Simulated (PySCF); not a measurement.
Two species compared at the same levels of theory.

First species: C₅H₁₀NPSi.
SMILES: `C[C@@]1(C#N)C[C@@H]1[SiH2]P`

Second species: C₄H₅N.
SMILES: `C=CCC#N`

Levels: wB97X-D/def2-SVPD for dipole moment, HOMO energy, LUMO energy, HOMO–LUMO gap, static isotropic polarisability and electronic spatial extent ⟨r²⟩ about the centre of nuclear charge; TDDFT wB97X-D/def2-SVPD for lowest singlet excitation; TDA wB97X-D/def2-SVPD for lowest triplet excitation (Tamm–Dancoff); GFN2-xTB for rotational constant A and rotational constant C. Geometries: GFN2-xTB. Each species is one conformer at its optimised geometry, gas phase, non-relativistic unless stated. Electronic properties by PySCF.

Dipoles, sizes and rotational constants follow the conformer. The torsions of the flexible species, by atom-mapped SMILES:
- `[CH3:1][C@@:2]1([C:3]#[N:4])[CH2:5][C@@H:6]1[SiH2:7][PH2:8]`: C5–C6–Si7–P8 -145°, H–P8–Si7–C6 177°, H–P8–Si7–C6 83°
- `[CH2:1]=[CH:2][CH2:3][C:4]#[N:5]`: C1–C2–C3–C4 -118°

| property | column X | column Y |
| --- | --- | --- |
| dipole moment | 3.73 D | 4.01 D |
| HOMO energy | -9.32 eV | -10.22 eV |
| LUMO energy | 1.78 eV | 1.39 eV |
| HOMO–LUMO gap | 11.10 eV | 11.61 eV |
| lowest singlet excitation | 6.64 eV | 7.63 eV |
| lowest triplet excitation (Tamm–Dancoff) | 5.87 eV | 4.65 eV |
| static isotropic polarisability | 110.9 au | 51.4 au |
| electronic spatial extent ⟨r²⟩ about the centre of nuclear charge | 1500 bohr² | 476 bohr² |
| rotational constant A | 1.960 GHz | 18.064 GHz |
| rotational constant C | 0.868 GHz | 2.623 GHz |

**Question.** Which column belongs to which species?

**Answer.** Column X is the first species and column Y the second. The first has 18 atoms and 76 electrons, the second 10 and 36.

**Question.** How does each property change from the first species to the second?

**Answer.** dipole moment +0.28 D; HOMO energy -0.90 eV; LUMO energy -0.39 eV; HOMO–LUMO gap +0.51 eV; lowest singlet excitation +0.99 eV; lowest triplet excitation (Tamm–Dancoff) -1.22 eV; static isotropic polarisability -59.5 au; electronic spatial extent ⟨r²⟩ about the centre of nuclear charge -1024 bohr²; rotational constant A +16.104 GHz; rotational constant C +1.755 GHz.

On the first: The dipole equals about 12.4 × 10⁻³⁰ C·m (1 D = 3.33564 × 10⁻³⁰ C·m). S1 lies 4.46 eV below the HOMO–LUMO gap.

On the second: S1 lies 3.98 eV below the HOMO–LUMO gap; its leading configuration is HOMO→LUMO, weight 0.90. The vertical singlet–triplet gap S1 − T1 is 2.98 eV (TDDFT singlet less Tamm–Dancoff triplet; S1: HOMO→LUMO, weight 0.90; T1: HOMO→LUMO, weight 0.90).

Run times: of two timed runs behind this (TDDFT wB97X-D/def2-SVPD; inputs of 10 to 18 atoms), the shorter took 9 s of wall time and the longer 3.1 min, on one thread of Intel Xeon at 2.5 GHz (where recorded). Some hosts were shared, so the times are rough.
